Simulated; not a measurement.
Starting geometry of a relaxation: Tellurium hexafluoride, multiplicity 3.

```xyz
7

F     -0.4521    -1.2736    -1.2755
Te     0.0093    -0.0160     0.0005
F      1.8139    -0.2607    -0.4322
F      0.1763    -1.3082     1.3142
F     -0.1177     1.3344    -1.2918
F      0.4181     1.3277     1.2888
F     -1.8478     0.1965     0.3961
```
Charge 0, spin multiplicity 3.

Level of theory: PBE0/def2-TZVP with def2 ECPs, unrestricted.

After 19 energy evaluations the energy has fallen by 42.9 kcal/mol and it ends as a complex of F5Te + F (closest contact F6···F7 2.4 Å). Against the intended bonding: No longer counted as bonds: Te2–F6 (1.91 → 3.06 Å). The end point (Cs): minimum of the loosely bound pieces.

Final geometry:
```xyz
7

F     -0.5579    -1.3151    -1.2776
Te     0.2233    -0.1191    -0.1441
F      1.9195    -0.5983    -0.8090
F      0.3523    -1.4588     1.1752
F      0.0757     1.2206    -1.4614
F     -0.5143     1.9252     2.0082
F     -1.4985     0.3456     0.5088
```

At this level the state lies 94.3 kcal/mol above the end found at multiplicity 1. At the end point <S²> = 2.01. Spin–orbit coupling is left out, which matters for heavy atoms. Which piece holds the spin is not read from the run. Distances between the pieces and their soft modes are only loosely converged. Bonds are judged by distance (1.2 times the sum of covalent radii, 1.32 for bridging hydrogen, 1.5 where pieces are held stiffly; atoms across a flat four-ring of two O, N, S or halogen bridges, and doubly bridged s-block atoms, are not joined).
